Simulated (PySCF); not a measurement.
Compound: ZrCp2Cl2, C10H10Cl2Zr (singlet state).
Cartesian coordinates in Å at the PBE0-D3(BJ)/def2-SVP level; atoms count from 1:
```xyz
23
C10H10Cl2Zr angstrom
Zr     0.6810   -0.0345   -0.0011
C     -1.3368    0.2296    1.4704
C     -0.4124    1.2163    1.8785
C      0.7017    0.5562    2.4630
C      0.4722   -0.8304    2.3965
C     -0.7783   -1.0409    1.7587
H     -2.3079    0.4124    1.0140
H     -0.5303    2.2941    1.7714
H      1.5947    1.0416    2.8518
H      1.1573   -1.6087    2.7253
H     -1.2381   -2.0081    1.5571
C     -1.2051   -0.6098   -1.5344
C     -0.0575   -1.1840   -2.1211
C      0.8047   -0.1335   -2.5214
C      0.1736    1.0927   -2.2101
C     -1.0589    0.8059   -1.5832
H     -2.0600   -1.1542   -1.1355
H      0.1519   -2.2479   -2.2135
H      1.7914   -0.2507   -2.9665
H      0.5899    2.0838   -2.3780
H     -1.7817    1.5412   -1.2319
Cl     2.3128    1.7415   -0.0075
Cl     2.1932   -1.9228   -0.0041
```

The calculation used PySCF 2.14.0, PBE0-D3(BJ)/def2-SVP geometry optimisation, gas phase, def2 core potentials past Kr.

Task: Which atoms are bound to Zr1, and at what distances?

Result: 12 atoms: Cl22 2.412 Å, Cl23 2.419 Å, C16 2.497 Å, C6 2.498 Å, C12 2.498 Å, C3 2.509 Å, C2 2.511 Å, C13 2.522 Å, C14 2.525 Å, C15 2.531 Å, C4 2.534 Å, C5 2.535 Å. The nearest atom not counted as bound is H11, at 3.16 Å (others tie with it).

Task: List the angles at Zr1, the widest 15.

Result: 
| angle | degrees | distance of the outer atoms (Å) |
| --- | --- | --- |
| C4–Zr1–C14 | 168.3 | 5.03 |
| C5–Zr1–C15 | 161.6 | 5.00 |
| C5–Zr1–C14 | 159.3 | 4.98 |
| C4–Zr1–C13 | 157.8 | 4.96 |
| C3–Zr1–C14 | 142.1 | 4.76 |
| C4–Zr1–C15 | 138.3 | 4.73 |
| C3–Zr1–C13 | 136.8 | 4.68 |
| C6–Zr1–C14 | 135.7 | 4.65 |
| C16–Zr1–Cl23 | 134.2 | 4.53 |
| C6–Zr1–Cl22 | 133.9 | 4.52 |
| C12–Zr1–Cl22 | 132.8 | 4.50 |
| C6–Zr1–C15 | 132.6 | 4.61 |
| C3–Zr1–Cl23 | 131.5 | 4.49 |
| C4–Zr1–C12 | 131.1 | 4.58 |
| C5–Zr1–C16 | 130.4 | 4.57 |

Task: Describe the arrangement about Zr1 in numbers.

Result: Angles from 32.2° to 168.3°. Some of the bound atoms are bonded to each other. The Zr–C distances aren't all alike: 2.497 to 2.535 Å.

Task: What are the other bond lengths?

Result: C2–C3 and 4 like bonds 1.411 Å; C2–C6 and 4 like bonds 1.420 Å. (A selection.)

Task: Give some angles away from the centre.

Result: Zr1–C2–C3 73.6°, C3–C2–C6 108.0°, Zr1–C3–C4 74.6°, Zr1–C5–C6 72.2°.

Task: What are the rotational constants (commonest isotopes, rigid rotor)?

Result: A = 692.6, B = 569.5, C = 549.1 MHz: an asymmetric top.

Point group: near Cs, missed by 0.40 Å at most; the miss may be what the optimiser left on a soft mode. Charge 0, singlet. PBE0-D3(BJ)/def2-SVP frequencies: not computed here.

On one thread of an Arm Neoverse V1, shared host with 32 logical CPUs at a one-minute load of 17, this took 16 min wall and 1.8 GiB of memory at its peak. These figures are those of the optimisation.
